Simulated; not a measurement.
CH9NSiSn (`[CH3][SnH2][NH][SiH3]`) at its PBE0-D4/def2-TZVP geometry, where that method's forces vanish. Charge 0, multiplicity 1. Sn: def2 effective core potential.

```tsv
atom	x (Å)	y (Å)	z (Å)
C1	1.755	1.206	0.090
Sn2	0.625	-0.027	-1.232
N3	-1.231	-0.234	-0.433
Si4	-1.611	-0.912	1.091
H5	1.281	2.184	0.172
H6	1.787	0.742	1.076
H7	2.774	1.329	-0.277
H8	0.368	0.689	-2.764
H9	1.337	-1.576	-1.395
H10	-1.989	-0.031	-1.068
H11	-0.316	-1.124	1.796
H12	-2.465	-0.020	1.928
H13	-2.316	-2.226	1.014
```

(1) For each bond, give half the difference of the two atoms' forces along it (eV/Å; positive pushes the atoms apart) under PBE-D4, r2SCAN-D4, B3LYP-D4, ωB97M-V in def2-TZVPP. (An estimate is asked.)

Results:

(1) The calculation gave: 
```json
{"bond": "C1–Sn2", "length (Å)": "2.132", "PBE-D4": "0.05", "r2SCAN-D4": "0.07", "B3LYP-D4": "0.21", "ωB97M-V": "0.00"}
{"bond": "C1–H5", "length (Å)": "1.090", "PBE-D4": "0.09", "r2SCAN-D4": "-0.03", "B3LYP-D4": "-0.08", "ωB97M-V": "-0.04"}
{"bond": "C1–H6", "length (Å)": "1.090", "PBE-D4": "0.09", "r2SCAN-D4": "-0.04", "B3LYP-D4": "-0.09", "ωB97M-V": "-0.04"}
{"bond": "C1–H7", "length (Å)": "1.090", "PBE-D4": "0.09", "r2SCAN-D4": "-0.02", "B3LYP-D4": "-0.08", "ωB97M-V": "-0.04"}
{"bond": "Sn2–N3", "length (Å)": "2.032", "PBE-D4": "0.12", "r2SCAN-D4": "0.09", "B3LYP-D4": "0.20", "ωB97M-V": "0.04"}
{"bond": "Sn2–H8", "length (Å)": "1.710", "PBE-D4": "0.04", "r2SCAN-D4": "-0.04", "B3LYP-D4": "-0.05", "ωB97M-V": "-0.08"}
{"bond": "Sn2–H9", "length (Å)": "1.713", "PBE-D4": "0.04", "r2SCAN-D4": "-0.03", "B3LYP-D4": "-0.03", "ωB97M-V": "-0.08"}
{"bond": "N3–Si4", "length (Å)": "1.710", "PBE-D4": "0.09", "r2SCAN-D4": "0.00", "B3LYP-D4": "0.07", "ωB97M-V": "0.14"}
{"bond": "N3–H10", "length (Å)": "1.009", "PBE-D4": "0.17", "r2SCAN-D4": "0.01", "B3LYP-D4": "-0.07", "ωB97M-V": "-0.03"}
{"bond": "Si4–H11", "length (Å)": "1.490", "PBE-D4": "0.05", "r2SCAN-D4": "-0.02", "B3LYP-D4": "-0.08", "ωB97M-V": "-0.09"}
{"bond": "Si4–H12", "length (Å)": "1.492", "PBE-D4": "0.04", "r2SCAN-D4": "-0.02", "B3LYP-D4": "-0.09", "ωB97M-V": "-0.14"}
{"bond": "Si4–H13", "length (Å)": "1.493", "PBE-D4": "0.04", "r2SCAN-D4": "-0.02", "B3LYP-D4": "-0.09", "ωB97M-V": "-0.13"}
```

B3LYP here is the variant with VWN-RPA as its local correlation; programs differ in this.

Computed with an electronic-structure code.

Wall times of runs on this molecule (13 atoms): PBE-D4/def2-TZVPP single point, 3.2 s; PBE0-D4/def2-TZVPP single point, 4.1 s; r2SCAN-D4/def2-TZVPP single point, 6.5 s; B97M-V/def2-TZVPP single point, 14 s; PBE0-D4/def2-TZVP relaxation, 98 s; PBE0-D4/def2-TZVP vibrational analysis, 3.5 min. They ran on 4 threads of Arm Neoverse V1. The hosts were shared with other jobs. The program was a development build.
